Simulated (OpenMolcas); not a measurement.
# Tm3+: CASPT2 settings compared

```
Program             : OpenMolcas 26.06
Basis               : ANO-RCC-VQZP [9s8p6d4f3g2h]
Scalar Hamiltonian  : X2C, point nucleus
Active space        : 12 electrons in 7 orbitals (4f)
State averaging     : 2S+1 = 3 even, 21 roots (18 in the spin-orbit step); 2S+1 = 1 even, 9 roots kept (CI in the orbitals of an earlier block)
Spin-orbit coupling : state interaction with AMFI integrals over the reference wave functions, term energies averaged over their components
```

Methods on the same reference wave functions:
A. CASSCF
B. SS-CASPT2, IPEA 0.75 Eh, sigma1 regulariser 0.5 Eh (closed shells correlated: 5s 5p)
C. XMS-CASPT2, IPEA 0.5 Eh, real shift 0.2 Eh (closed shells correlated: 4d 5s 5p)
D. XMS-CASPT2, IPEA 0.2 Eh, no level shift (closed shells correlated: none)

Energies in cm-1 above 4f12 3H6, the measured ground level; measured values from the list in Tchang-Brillet, Wyart, Meftah and Ait Mammar, Atoms 6, 52 (2018).

```tsv
Level	A	B	C	D	Measured
4f12 3H6	0.0	0.0	0.0	0.0	0.0
4f12 3F4 [53 %]	6541	5570	5870	5970	
4f12 3H5	8064	8060	8060	8060	8217
4f12 3H4 [59 %]	13063	12560	12690	12750	12547
4f12 3F3	16077	14460	14800	15140	14410
4f12 3F2	20109	18490	18840	19170	15090
4f12 1G4 [58 %]	21715	21480	21680	21520	21174
```

Deviations, from unrounded energies. A percentage is the sum of absolute deviations over the sum of measured energies, with the sign that they share, or ± where signs differ.

```tsv
Against measurement	Levels	A	B	C	D
mean absolute deviation (cm-1)	5	1600	780	990	1100
fine structure of the ground term (%)	2	±3.2	±0.8	±1.4	±1.7
other terms of the ground configuration (%)	3	+14.3	+7.4	+9.2	+10.2
```

B lies closest to measurement on these levels and A furthest from it. The largest miss of B in the table is 4f12 3F2, by +3400 cm-1. The ranking rests on the paired levels alone, and a cruder setting can come out closer through cancelling errors.

Among B to D the level of the table that moves most is 4f12 3F3, by 680 cm-1 (lowest in B, highest in D).

The mean deviations of B to D differ by less than CASPT2's widest spread within a term (1700 cm-1), so their order carries little weight.

From A to B the spin-free energies of the other terms of 4f12 shown, above 3H, scale by factors of 0.80 to 0.99.

The lowest spin-free term lies below A's lowest term by 1.099 hartree in B, 1.705 hartree in C, 0.563 hartree in D.

A closer look at one computed level and its measured partner. Energies are in cm-1, with the miss, computed minus measured, in parentheses; the term weight is the lowest over the columns.

```tsv
Level	Measured	A	B	C	D	Term weight %	Paired by	Pair
4f12 3F2	15090	20109 (+5019)	18490 (+3400)	18840 (+3750)	19170 (+4080)	100	name (listed term from a fit)	firm
```

"Name" means that the configuration has one term of that name, and list and calculation one level of it with that J. This measured value was read from a digital text, not a scan. The spin-orbit step lacks a higher 1D term of 4f12, which would mix with 4f12 3F2 and lower it. The pairing is firm, so the calculation misses by this amount.

CASPT2 breaks the degeneracy within a term, and the mean is taken; among the terms shown or strongly mixed into the levels shown the widest spread is 1700 cm-1 (4f12 3H, C). Some high roots are left out of the spin-orbit mixing, which shifts the levels that they would mix with. Terms from blocks run as CI alone lack orbitals of their own. Some firmly paired levels miss their measured energy by over 15 % even with CASPT2 (concerns B, C, D). Computed and measured levels are paired by configuration, term and J, however far they differ. A level stays unpaired where the measured list used here lacks it, where its name finds no single partner or where under 55 % of it is one term. A level without a partner can miss by more than the paired ones, and the real levels can be mixed otherwise than the computed ones. Levels of configurations outside the active space are missing.

The term weight is that of the spin-free term in the level, not the purity of its configuration. A share in square brackets marks a mixed level and gives the weight of the term that names it, the lowest over the columns.

Run times: 4 timed runs behind this took 20 to 70 s of wall time each, on one thread (processor not recorded). Launch command: `OMP_NUM_THREADS=1 MOLCAS_MEM=2252 MOLCAS_PROJECT=a pymolcas a.inp > a.log`.
